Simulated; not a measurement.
`C=CN(C)C` and `CN(C)[SiH2]S` differ in one atom or group.

PBE0-D4/def2-TZVP geometries, multiplicity 1. Each molecule was computed in one conformer, which needn't be the lowest.

| property | `C=CN(C)C` |
| --- | --- |
| size of the dipole moment (ωB97M-V/def2-TZVPP) / D | 1.55 |
| HOMO energy (PBE/def2-TZVPP) / eV | -4.55 |
| size of the dipole moment (B3LYP/def2-TZVPP) / D | 1.58 |
| LUMO energy (PBE0/def2-TZVPP) / eV | 0.96 |
| HOMO energy (ωB97M-V/def2-TZVPP) / eV | -7.83 |
| HOMO energy (B3LYP/def2-TZVPP) / eV | -5.46 |

(1) Give the same properties after the change, and the shifts. (An estimate is asked.)

Answers

(1) The program gave:
```tsv
property	`CN(C)[SiH2]S`	shift
size of the dipole moment (ωB97M-V/def2-TZVPP) / D	1.93	0.38
HOMO energy (PBE/def2-TZVPP) / eV	-5.31	-0.76
size of the dipole moment (B3LYP/def2-TZVPP) / D	1.93	0.35
LUMO energy (PBE0/def2-TZVPP) / eV	0.39	-0.57
HOMO energy (ωB97M-V/def2-TZVPP) / eV	-8.82	-0.99
HOMO energy (B3LYP/def2-TZVPP) / eV	-6.36	-0.90
```

With PBE0 the HOMO falls by 0.92 eV and the LUMO falls by 0.57 eV, so the gap widens by about 0.35 eV. PBE moves the HOMO by -0.76 eV and ωB97M-V by -0.99 eV. Dipoles are sizes alone; their direction can turn.

B3LYP here is the variant with VWN-RPA as its local correlation; programs differ in this.

Positive LUMOs are unbound, so they and the gaps depend on the basis.

Wall-clock times of runs on species here (14 atoms): PBE0-D4/def2-TZVPP single point (2 runs), 2.8 to 4 s each; B97M-V/def2-TZVPP single point, 9.5 s; wB97M-V/def2-TZVPP single point (2 runs), 12 to 16 s each; PBE0-D4/def2-TZVP relaxation (2 runs), 31 to 32 s each; PBE0-D4/def2-TZVP vibrational analysis, 3.2 min. They ran on 4 threads of Arm Neoverse V1 or Arm Neoverse V2. The hosts were shared, so the times are rough. The program was a development build.
